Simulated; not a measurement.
Consider the ligand exchange at a B–O bond: `CCOB(Cl)Cl` + `O[SiH3]` → `[SiH3]OB(Cl)Cl` + `CCO`.

Computed with an electronic-structure code on PBE0-D4/def2-TZVP structures; ΔE is electronic, products minus reactants. CBS: MP2 limit from def2 TZ/QZ plus the TZ coupled-cluster correction, frozen cores. Functionals use def2-TZVPP. One conformer a species, not always the lowest.

Problem. Is it downhill or uphill in electronic energy at CCSD(T)/CBS, and by how much? (An estimate is asked.)

Solution. Computed: Uphill: ΔE = +6.3 kJ/mol.

Problem. What do these levels give: r2SCAN0-D4, CAM-B3LYP-D4, revPBE, BLYP, CAM-B3LYP, HF/def2-SVP? (Estimate.)

Solution. The calculation gave: r2SCAN0-D4 5.5, CAM-B3LYP-D4 6.2, revPBE 4.2, BLYP 4.9, CAM-B3LYP 5.6, HF/def2-SVP -3.4 kJ/mol.

Largest T1 diagnostic among the species: 0.012.

In def2-TZVPP, CCSD(T) changes the Hartree–Fock value by +6.8 kJ/mol (the triples alone add +1.4 kJ/mol) and MP2 changes it by +8.8 kJ/mol. Leaving LDA and LC-ωPBE aside and taking each functional with its dispersion term where it has one, the values, not all of them listed here, spread over 3.7 kJ/mol, from BHLYP-D4 to B97M-V. LDA lies +4.3 kJ/mol from PBE without D4.

Wall times of runs on species here (6 to 11 atoms): CCSD(T)/def2-SVP single point (4 runs), 0.4 to 24 s each; PBE0-D4/def2-TZVP vibrational analysis (3 runs), 22 s to 1.7 min each. They ran on 2 to 4 threads of Arm Neoverse V2 (where recorded). Some hosts were shared with other jobs. The program was a development build.
